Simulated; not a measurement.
Reactions of BH8NSSi2 (`NB(S)[SiH2][SiH3]`).

Gas-phase electronic energies from the program, PBE0-D4/def2-TZVP geometries. CCSD(T)/CBS is the MP2 limit (def2-TZVPP, def2-QZVPP) plus CCSD(T) − MP2 in def2-TZVPP, frozen cores. This one scheme is used for every species. Functionals use def2-TZVPP. def2 core potentials past Kr. For Br, Ge, In outer-core shells are correlated without core-valence functions, which leaves a few kJ/mol of doubt a bond. Scalar relativity is left out up to krypton. One conformer a species, not always the lowest.

| reaction | CCSD(T)/CBS(def2) (kJ/mol) |
| --- | --- |
| `NB(S)[SiH2][SiH3]` + `N=CCF` → `NB(F)S` + `N=CC[SiH2][SiH3]` | -216 |
| `NB(S)[SiH2][SiH3]` + `C=C(C)F` → `C=C(C)[SiH2][SiH3]` + `NB(F)S` | ? |
| `NB(S)[SiH2][SiH3]` + `BC(=C)C` → `CB(N)S` + `BC(=C)[SiH2][SiH3]` | ? |
| `NB(S)[SiH2][SiH3]` + `O=C(O)O` → `O=C(O)O[SiH2][SiH3]` + `NBS` | -90 |
| `NB(S)[SiH2][SiH3]` + `S[SiH2][SiH2][GeH3]` → `NB(S)S` + `[SiH3][SiH2][SiH2][SiH2][GeH3]` | -23 |
| `NB(S)[SiH2][SiH3]` + `[SH][GeH3]` → `[SiH3][SiH2][S][GeH3]` + `NBS` | -76 |
| `NB(S)[SiH2][SiH3]` + `O[SiH2]S` → `[SiH3][SiH2]O[SiH2]S` + `NBS` | -107 |
| `NB(S)[SiH2][SiH3]` + HBr → `NB(S)Br` + `[SiH3][SiH3]` | -83 |
| `NB(S)[SiH2][SiH3]` + `C[O][InH2]` → `COB(N)S` + `[SiH3][SiH2][InH2]` | ? |
| `NB(S)[SiH2][SiH3]` + Cl₂ → `NB(S)Cl` + `[SiH3][SiH2]Cl` | -348 |

Q: Fill in the missing values. (Best estimate.)

A: The calculation gave: `NB(S)[SiH2][SiH3]` + `C=C(C)F` → `C=C(C)[SiH2][SiH3]` + `NB(F)S`: -189.3 kJ/mol; `NB(S)[SiH2][SiH3]` + `BC(=C)C` → `CB(N)S` + `BC(=C)[SiH2][SiH3]`: -43.6 kJ/mol; `NB(S)[SiH2][SiH3]` + `C[O][InH2]` → `COB(N)S` + `[SiH3][SiH2][InH2]`: -111.3 kJ/mol.

Largest T1 diagnostic: 0.017, for `C[O][InH2]`.

Wall times of runs on species here (2 to 17 atoms): PBE0-D4/def2-TZVPP single point (28 runs), 0.5 to 6 s each on 2 to 4 threads, plus one NVIDIA H100 GPU for 2 of the runs; PBE0-D4/def2-TZVP vibrational analysis (18 runs), 3.5 s to 4.9 min each on 2 to 4 threads. They ran on various AMD EPYC and Arm Neoverse processors (where recorded). Some hosts and some GPUs were shared, so the times are rough. The program was a development build.
